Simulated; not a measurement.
Input:

Input:
```yaml
crystal:
  periodic: [false, false, false]
  atoms:
    - {symbol: C, position_ang: [2.53298170, -0.59376245, 0.13118558]}
    - {symbol: C, position_ang: [1.17037312, -0.04312065, -0.09597851]}
    - {symbol: C, position_ang: [0.70750739, 1.04047207, -0.78030251]}
    - {symbol: C, position_ang: [-0.69704127, 1.14332660, -0.69973008]}
    - {symbol: C, position_ang: [-1.10014942, 0.07031666, 0.07004983]}
    - {symbol: N, position_ang: [0.02743862, -0.63309673, 0.42581128]}
    - {symbol: C, position_ang: [-2.46145257, -0.35284147, 0.50222335]}
    - {symbol: H, position_ang: [2.63489185, -1.60942945, -0.26292008]}
    - {symbol: H, position_ang: [2.79074293, -0.62263462, 1.19420485]}
    - {symbol: H, position_ang: [3.26746122, 0.03288932, -0.37175423]}
    - {symbol: H, position_ang: [-1.34322307, 1.88676055, -1.13408449]}
    - {symbol: H, position_ang: [0.02348699, -1.46581572, 0.99016828]}
    - {symbol: H, position_ang: [-2.71486996, -1.35199471, 0.13496127]}
    - {symbol: H, position_ang: [-3.20485194, 0.34077726, 0.11200302]}
    - {symbol: H, position_ang: [-2.55902208, -0.36522010, 1.59205635]}
basis:
  gaussian:
    orbitals: 6-31G*
magnetization: {spin_polarized: true, initial_magnetization: 1}
correlation: {method: ccsd_t, electrons: outside_noble_gas}
```

### Question
What final total energy does it print?

### Answer
-287.22744 Eh (CCSD(T)/6-31G*).

It need not be the lowest isomer of its formula.

The determinant is spin-contaminated: <S^2> is 0.99 against 0.75 for a pure state.
